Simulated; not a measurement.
Eight cases of atomisation energy with Al to Br (electronic energies, kJ/mol), geometries: B3LYP-D3(BJ)/def2-TZVP. Functionals by the program in def2-TZVPD; columns hold the difference against the high level (AFQMC by cisd_afqmc): A = CCSD(T)/CBS(cc-pV(Q+d)Z,cc-pV(5+d)Z) + [CCSDT(Q) - CCSD(T)]/cc-pV(T+d)Z + core + X2C; B = CCSD(T)/CBS(cc-pV(T+d)Z,cc-pV(Q+d)Z) + [CCSDT(Q) - CCSD(T)]/cc-pV(D+d)Z + core + X2C; C = CCSD(T)/CBS(cc-pVQZ,cc-pV5Z) + [CCSDT(Q) - CCSD(T)]/cc-pVTZ; D = CCSD(T)/CBS(cc-pVTZ,cc-pVQZ) + [CCSDT(Q) - CCSD(T)]/cc-pVDZ. The cases were drawn at random from those of this class that have a high level and all functionals, leaving out states under which another spin lies or may lie. Left out are anions, K, Ca, elements past Kr, ionisation of Li, Na and Mg, pi-pi* triplets of linear molecules and other triplets made from a closed-shell parent. Runs that doubt their state, and full CI more than 15 mEh from coupled cluster, are set aside; a case stays where another high level and all functionals remain. AFQMC serves as high level only in triple zeta or larger, with a steady walk, a bar under 0.8 kcal/mol and agreement with other high levels or trials where they ran; where none ran, an unstable determinant or (outside 3d species) a high T1 diagnostic also bars it, so strongly correlated cases are thinned. No case was kept or dropped by the size of a functional's miss. Each difference is the functional minus the high level; affinities count positive where energy is released, gaps as the second state minus the first. UHF or UKS for unpaired electrons; spin-orbit terms are left out. Cores are frozen in correlated methods (noble-gas shells, and filled d and f shells in the p block). Rows without X2C or -DK are non-relativistic. CBS(X,Y): correlation extrapolated as X^-3, Hartree-Fock from the larger set (Q,5: extrapolated as (X+1)exp(-9√X)). A bracket is a step between two methods taken in the basis named. The functionals are non-relativistic, so their misses hold any scalar relativity. '+ core + X2C': CCSD(T) terms for core correlation (cc-pwCVTZ, 1s frozen past Ne) and scalar relativity (cc-pVTZ-DK). For partners of very few electrons the exact lower level stands in for a higher one.

```json
[
 {"case": "H2SiOF (SMILES O[SiH]F, doublet)", "level": "B", "value": "1790.4"},
 {"case": "H2BSeO (SMILES [O]B[SeH], doublet)", "level": "D", "value": "1626.2"},
 {"case": "CH4BCl (SMILES CBCl)", "level": "B", "value": "2543.4"},
 {"case": "CH3ClOSi (SMILES [SiH2](Cl)C=O)", "level": "B", "value": "2497.9"},
 {"case": "AlOFH2 (SMILES [F][AlH][OH])", "level": "A", "value": "1844.9"},
 {"case": "GaHF2 (SMILES [F][GaH][F])", "level": "C", "value": "1276.9"},
 {"case": "BNH2Cl (SMILES N[B]Cl, doublet)", "level": "B", "value": "1692.8"},
 {"case": "BH2S2 (SMILES [S]BS, doublet)", "level": "B", "value": "1557.3"}
]
```

### Question
Predict the difference of PBE, wB97M-V, B3LYP for each case and sum up.

### Answer

```tsv
case	PBE	wB97M-V	B3LYP
H2SiOF (SMILES O[SiH]F, doublet)	3.8	-16.8	-32.2
H2BSeO (SMILES [O]B[SeH], doublet)	83.6	12.3	18.6
CH4BCl (SMILES CBCl)	26.2	8.6	-16.4
CH3ClOSi (SMILES [SiH2](Cl)C=O)	31.3	-1.5	-43.6
AlOFH2 (SMILES [F][AlH][OH])	-21.1	-18.3	-42.5
GaHF2 (SMILES [F][GaH][F])	-25.7	-44.1	-67.5
BNH2Cl (SMILES N[B]Cl, doublet)	65.4	10.9	2.9
BH2S2 (SMILES [S]BS, doublet)	45.2	17.8	-10.2
```
PBE: mean +26.1, mean absolute 37.8, median absolute 28.7, largest +83.6; wB97M-V: mean -3.9, mean absolute 16.3, median absolute 14.6, largest -44.1; B3LYP: mean -23.9, mean absolute 29.2, median absolute 25.4, largest -67.5 kJ/mol. PBE lies above in 6 and below in 2 of the eight.
